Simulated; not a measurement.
One start relaxed at several levels (unnamed code in def2-TZVP; the program runs unrestricted): TiF3, multiplicity 2.

```xyz
4

Ti     0.0175    -0.0118     0.0044
F     -1.4365    -0.8699     0.0395
F     -0.0243     1.5472    -0.6274
F      1.4433    -0.6656     0.5835
```
Charge 0, spin multiplicity 2.

Bonds are judged by distance (1.2 times the sum of covalent radii, 1.32 for bridging hydrogen, 1.5 where pieces are held stiffly; atoms across a flat four-ring of two O, N, S or halogen bridges, and doubly bridged s-block atoms, are not joined).

The multiplicity alone is fixed; the levels may sit in different spatial states.

```
level         first stationary point  lowering from it (kcal/mol)              final structure  point group  F–Ti bonds (Å)  lowest mode (cm⁻¹)  rough cost (core-s, shared machine)
------------  ----------------------  ---------------------------  ---------------------------  -----------  --------------  ------------------  -----------------------------------
r2SCAN                       minimum                          0.0  same bonds, trigonal planar          D3h           1.771                  92                                  200
B3LYP (VWN5)                 minimum                          0.0  same bonds, trigonal planar          D3h           1.780                 110                                  200
PBE0                         minimum                          0.0  same bonds, trigonal planar          D3h             [?]                 [?]                                  200
```

### Question
Estimate the withheld PBE0 entries.

### Answer

- PBE0, F–Ti bonds (Å): 1.770
- PBE0, lowest mode (cm⁻¹): 105

No other multiplicity that converged ends lower. At the end point <S²> = 0.75.
